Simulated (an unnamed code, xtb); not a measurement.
Final energies of Ga2F4, multiplicity 1 in kcal/mol relative to the start "direct bond, ends staggered", each level at its own relaxed geometry (xtb for GFN2-xTB, else the unnamed code in def2-TZVP; the unnamed code runs restricted). Saddle points were followed down their imaginary modes. A star marks a level that ends at another structure (bonds, symmetry or shape) than PBE-D3(BJ). A few starts can't show that the lowest structure is among them.

The structure taken as zero, at PBE-D3(BJ)/def2-TZVP:

```xyz
6

Ga     0.0000     0.0000    -1.2180
Ga     0.0000     0.0000     1.2180
F      1.4803     0.0000    -2.1747
F     -1.4803     0.0000    -2.1747
F      0.0000     1.4803     2.1747
F      0.0000    -1.4803     2.1747
```
Charge 0, spin multiplicity 1.

```tsv
start	ends at PBE-D3(BJ) as	GFN2-xTB	PBE-D3(BJ)
direct bond, ends staggered	network as at the start; three-dimensional, 5 bonds (4 F with 1 neighbour, 2 Ga with 3 neighbours) [F][Ga]([F])[Ga]([F])[F] (D2d)	0.0	0.0
two intended bridges, planar ring	three-dimensional, 5 bonds (4 F with 1 neighbour, 1 Ga with 2 neighbours, 1 Ga with 4 neighbours) (C3v)	-1.6*	2.9
```

* two intended bridges, planar ring, GFN2-xTB: three-dimensional, 5 bonds (4 F with 1 neighbour, 1 Ga with 2 neighbours, 1 Ga with 4 neighbours) (C1); against PBE-D3(BJ): Ga–Ga 2.62 against 2.67 Å; sorted bond angles differing by up to 37°.

These singlets are restricted; the higher structures may have open shells.
